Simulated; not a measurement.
A nudged elastic band was laid between two geometries of C₂H₇ClSi₂ (12 atoms, charge 0, multiplicity 1).

Computed with an electronic-structure code, RKS PBE/6-31G.

```json
{"movable images": "9", "climbing image": "yes", "spring": "5.0 eV/Å²", "optimiser": "quadratic models (default)", "start path": "IDPP", "force threshold": "0.05 eV/Å", "iteration limit": "30", "end points": "relaxed"}
```

Image 0:

```xyz
12
Properties=species:S:1:pos:R:3
Si -1.676 1.102 0.602
Si 0.538 0.301 0.898
C 0.892 -1.230 -0.191
C 1.149 -1.251 -1.506
Cl 1.202 0.256 -2.539
H -1.936 2.266 1.538
H -1.907 1.565 -0.819
H -2.677 0.009 0.919
H 0.721 -0.133 2.339
H 1.535 1.401 0.603
H 0.880 -2.209 0.307
H 1.355 -2.132 -2.116
```

Image 10:

```xyz
12
Properties=species:S:1:pos:R:3
Si -1.955 1.019 0.775
Si 0.343 0.519 0.492
C 0.554 -0.908 -0.769
C 1.713 -1.454 -1.164
Cl 3.338 -0.903 -0.538
H -2.132 2.160 1.755
H -2.587 1.424 -0.542
H -2.712 -0.183 1.305
H 0.948 0.123 1.825
H 1.079 1.750 0.004
H -0.350 -1.335 -1.226
H 1.839 -2.266 -1.882
```

Task: Which bonds break or form, and what moves?

Result: No bond is made or broken. The dihedral H10–Si2–C3–C4 goes from -46 to 59°.

Task: Give the energies along the band, and the barrier.

Result: The forces met the threshold. The highest image is number 7 of 0 to 10, 0.037 eV above the first end and 0.003 eV above the last; the last end lies 0.034 eV above the first. The top lies less than 8 meV above the higher end, about what the thresholds resolve: that end is a shoulder or a very shallow well. A vibrational analysis at the climbing image gives no mode beyond 40i cm⁻¹: the surface is too flat there to confirm a saddle point. Limits of this set-up: no polarisation functions.

```tsv
image	path coordinate (Å)	energy (eV)	dihedral H10–Si2–C3–C4 (°)
0	0.00	0.000	-46
1	0.46	0.002	-36
2	0.92	0.008	-25
3	1.38	0.016	-15
4	1.84	0.024	-4
5	2.30	0.030	7
6	2.76	0.035	18
7	3.22	0.037	29
8	3.64	0.036	39
9	4.07	0.035	49
10	4.50	0.034	59
```

Task: What is the geometry of the highest image?

Result: 
```xyz
12
Properties=species:S:1:pos:R:3:forces:R:3
Si -1.903 1.014 0.818 0.00 0.00 0.00
Si 0.390 0.447 0.617 0.00 0.01 0.00
C 0.576 -1.038 -0.575 -0.01 -0.01 0.00
C 1.613 -1.332 -1.373 0.03 0.01 0.00
Cl 3.144 -0.341 -1.466 -0.02 -0.01 0.00
H -2.086 2.162 1.789 0.00 0.00 0.00
H -2.478 1.427 -0.522 0.00 0.00 0.00
H -2.705 -0.168 1.326 0.00 0.00 0.00
H 0.929 0.071 1.986 0.00 0.00 0.00
H 1.181 1.632 0.112 0.00 0.00 0.00
H -0.265 -1.744 -0.627 0.00 0.00 0.00
H 1.681 -2.185 -2.051 0.00 0.00 0.00
```

Time of the run: 6.7 min on 1 thread of Intel(R) Xeon(R) Platinum 8488C (Sapphire Rapids), on a shared host, peak memory 0.14 GiB.
